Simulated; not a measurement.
C$_{2}$H$_{9}$AlAsCl, SMILES `[CH3][Al-]([CH3])([Cl])[AsH3+]`, relaxed with RKS PBE0-D4/def2-TZVP from a PBE-D4/def2-SVP geometry. The force threshold is 0.005 eV/Å; the program also tests the step.

The species carries charge 0 and has multiplicity 1.

Start:

```xyz
14

C     1.198   -0.409   -1.636
Al    0.703   -0.367    0.270
C     0.886    1.230    1.408
Cl    0.770   -2.267    1.302
As   -2.004   -0.382   -0.002
H     0.857    0.496   -2.183
H     2.305   -0.447   -1.737
H     0.800   -1.302   -2.162
H     0.336    1.136    2.368
H     0.540    2.156    0.900
H     1.956    1.387    1.668
H    -2.684   -0.311   -1.369
H    -2.886    0.674    0.664
H    -2.777   -1.593    0.508
```

Task: How much energy does the relaxation release, and in how many steps? (Estimate.)

Result: the program gave: 0.04 eV, in 4 steps.

Task: Which bonds change most? (Estimate.)

Result: Computed: As5–H13 from 1.529 to 1.509 Å; As5–H12 from 1.529 to 1.510 Å; As5–H14 from 1.525 to 1.506 Å; C1–H7 from 1.112 to 1.095 Å.

Task: Give the relaxed structure. (Best estimate.)

Result: The calculation gave: 
```xyz
14

C     1.194   -0.404   -1.623
Al    0.684   -0.360    0.264
C     0.884    1.222    1.396
Cl    0.765   -2.245    1.290
As   -2.007   -0.381   -0.002
H     0.860    0.488   -2.162
H     2.285   -0.446   -1.718
H     0.797   -1.282   -2.141
H     0.338    1.130    2.339
H     0.545    2.135    0.895
H     1.938    1.372    1.652
H    -2.664   -0.308   -1.359
H    -2.865    0.667    0.666
H    -2.753   -1.588    0.505
```

Wall-clock times of runs on this molecule (14 atoms): PBE0-D4/def2-SVP single point, 2.1 s; PBE0-D4/def2-TZVP relaxation, 27 s; PBE0-D4/def2-TZVP vibrational analysis, 4.6 min. They ran on 4 threads of Intel Xeon Platinum 8488C. The hosts were shared, and the program was a development build.
